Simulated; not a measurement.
Program: an electronic-structure code.

The input (input.yaml):

```yaml
crystal:
  periodic: [false, false, false]
  atoms:
    - { symbol: Ge, position_ang: [0.512539, 0.157719, -0.199574] }
    - { symbol: H, position_ang: [0.671335, 0.226432, 1.315117] }
    - { symbol: H, position_ang: [1.830878, -0.163342, -0.900316] }
    - { symbol: H, position_ang: [-0.165649, 1.390455, -0.785351] }
    - { symbol: F, position_ang: [-0.534318, -1.189348, -0.528595] }
    - { symbol: S, position_ang: [-3.26845, 0.05973, 1.305634] }
    - { symbol: H, position_ang: [-2.736427, -0.832103, 0.467275] }
    - { symbol: H, position_ang: [-2.941708, -0.628444, 2.40151] }
basis:
  gaussian: { orbitals: def2-SVP }
hamiltonian:
  xc: hf
neb:
  order_check: false
  images: 5
  f_tol: 0.05
  max_iterations: 8
  optimiser: fire
  climbing: immediate
  final_atoms:
    - { symbol: Ge, position_ang: [-0.33357456, -0.29116486, -0.75043307] }
    - { symbol: H, position_ang: [-0.5104768, 0.85094627, 3.72696508] }
    - { symbol: H, position_ang: [0.94519305, -0.90877035, -0.20727509] }
    - { symbol: H, position_ang: [-0.38255759, 1.2299474, -0.72796875] }
    - { symbol: F, position_ang: [-0.43657065, -0.72623332, -2.41862407] }
    - { symbol: S, position_ang: [-2.03228153, -1.18797959, 0.34802323] }
    - { symbol: H, position_ang: [-2.9717889, -0.37784234, -0.14918958] }
  initial_path: idpp
```

Command:

```bash
$ dft run input.yaml --threads 1 --pin off --max-ram 2048MiB --backend cpu --events-out ev --progress --plain --runs-dir out
```

**Question.** Does this input run?

**Answer.** The input was rejected before any iteration.

```
Error: invalid value for `neb.final_atoms`: lists 7 atoms but crystal.atoms has 8 — the final endpoint must contain the same atoms in the same order
```

The run behind this (8 atoms in its input) lasted 0.03 s of wall time on one thread of Arm Neoverse V1. The host was shared, so the time is rough. The program was a development build.
